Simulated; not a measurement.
Mulliken charges of `C=C[Si](N)F` radical from B3LYP/def2-TZVPP (PBE0-D4/def2-TZVP geometry).

```json
{"atom": "C1", "x (Å)": "0.379", "y (Å)": "1.077", "z (Å)": "-1.235", "charge (e)": "-0.206"}
{"atom": "C2", "x (Å)": "-0.285", "y (Å)": "-0.079", "z (Å)": "-1.207", "charge (e)": "-0.177"}
{"atom": "Si3", "x (Å)": "-0.365", "y (Å)": "-1.139", "z (Å)": "0.312", "charge (e)": "0.490"}
{"atom": "N4", "x (Å)": "0.351", "y (Å)": "-0.363", "z (Å)": "1.666", "charge (e)": "-0.370"}
{"atom": "F5", "x (Å)": "-1.901", "y (Å)": "-1.371", "z (Å)": "0.732", "charge (e)": "-0.328"}
{"atom": "H6", "x (Å)": "0.488", "y (Å)": "1.658", "z (Å)": "-2.146", "charge (e)": "0.111"}
{"atom": "H7", "x (Å)": "0.827", "y (Å)": "1.492", "z (Å)": "-0.337", "charge (e)": "0.106"}
{"atom": "H8", "x (Å)": "-0.716", "y (Å)": "-0.462", "z (Å)": "-2.130", "charge (e)": "0.090"}
{"atom": "H9", "x (Å)": "1.350", "y (Å)": "-0.389", "z (Å)": "1.792", "charge (e)": "0.139"}
{"atom": "H10", "x (Å)": "-0.127", "y (Å)": "-0.424", "z (Å)": "2.552", "charge (e)": "0.146"}
```

Task: By hand: the dipole of these point charges (1 e Å = 4.8032 D).

Result: Σ q r = (0.534, 0.003, -0.080) e Å, of length 0.540 e Å = 2.59 D.

Task: How does the dipole of the full density compare? (Estimate.)

Result: The calculation gave: (0.391, 0.139, 0.100) e Å, 2.05 D; the point charges give 1.26 times that, at 29° from its direction.

Point charges leave out the atoms' own dipoles, such as those of lone pairs, and Mulliken's split depends on the basis, so the two needn't agree.

B3LYP here is the variant with VWN-RPA as its local correlation; programs differ in this.

Wall times of runs on this molecule (10 atoms): PBE0-D4/def2-TZVPP single point, 7 s on 2 threads; PBE0-D4/def2-TZVP relaxation, 37 s on one NVIDIA H100 GPU, with 2 threads. The processor was AMD EPYC 7R13. The hosts and some GPUs were shared with other jobs. The program was a development build.
